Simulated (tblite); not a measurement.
Parent: `[F:1][CH:2]([F:3])[C@@H:4]1[CH2:5][CH2:6][C:7](=[S:8])[CH2:9]1` with F1–C2–C4–C5 180°, C2–C4–C5–C6 -85°, C4–C5–C6–C7 -25°, C5–C6–C7–S8 -173°, C6–C7–C9–C4 13°, C6H8F2S.

Computed geometry: GFN2-xTB, gas phase. One conformer each, not checked by frequencies here.

| coordinate of the parent | value |
| --- | --- |
| F1–C2 | 1.356 Å |
| C2–F3 | 1.356 Å |
| C2–C4 | 1.526 Å |
| C4–C5 | 1.535 Å |
| C5–C6 | 1.531 Å |
| C6–C7 | 1.497 Å |
| C7=S8 | 1.617 Å |
| C7–C9 | 1.497 Å |
| C4–C9 | 1.532 Å |
| F1–C2–F3 | 106.1° |
| F1–C2–C4 | 110.5° |
| F3–C2–C4 | 110.9° |
| C2–C4–C5 | 111.0° |
| C2–C4–C9 | 110.0° |
| C5–C4–C9 | 104.0° |
| C4–C5–C6 | 104.7° |
| C5–C6–C7 | 105.4° |
| C6–C7–S8 | 125.3° |
| C6–C7–C9 | 109.7° |
| S8–C7–C9 | 125.0° |
| C4–C9–C7 | 105.2° |

Question: In one relative the bonds that all share with the parent change as follows (parent's numbers): C4–C5 +0.002, C5–C6 -0.002, C6–C7 -0.002, C7–S8 +0.001, C7–C9 0.000, C4–C9 +0.004 Å. Which is it?
A. `[F:1][SiH:2]([F:3])[C@@H:4]1[CH2:5][CH2:6][C:7](=[S:8])[CH2:9]1` with F1–Si2–C4–C5 -172°, Si2–C4–C5–C6 -164°, C4–C5–C6–C7 32°, C5–C6–C7–S8 168°, C6–C7–C9–C4 -12°
B. `[F:1][C:2]1([F:3])[C@@H:4]2[CH2:5][C:6](=[S:7])[C@H:8]1[CH2:9]2`

Answer: A. The changes in all of them (Å):

```csv
SMILES,C4–C5,C5–C6,C6–C7,C7–S8,C7–C9,C4–C9
FC1(F)[C@@H]2CC(=S)[C@H]1C2,+0.007,+0.021,0.000,-0.009,+0.013,-0.001
F[SiH](F)[C@@H]1CCC(=S)C1,+0.002,-0.002,-0.002,+0.001,0.000,+0.004
```

Atoms are paired thus: FC1(F)[C@@H]2CC(=S)[C@H]1C2: C4 = C4, C5 = C9, C6 = C8, C7 = C6, S8 = S7, C9 = C5; F[SiH](F)[C@@H]1CCC(=S)C1: C4 = C4, C5 = C5, C6 = C6, C7 = C7, S8 = S8, C9 = C9.

Time and hardware: 3 timed runs behind this (GFN2-xTB geometry optimisation; inputs of 15 to 17 atoms) needed 0.26 to 1.9 s of wall time each, on one thread of Intel Xeon. The hosts were shared with other jobs, which can slow a run.
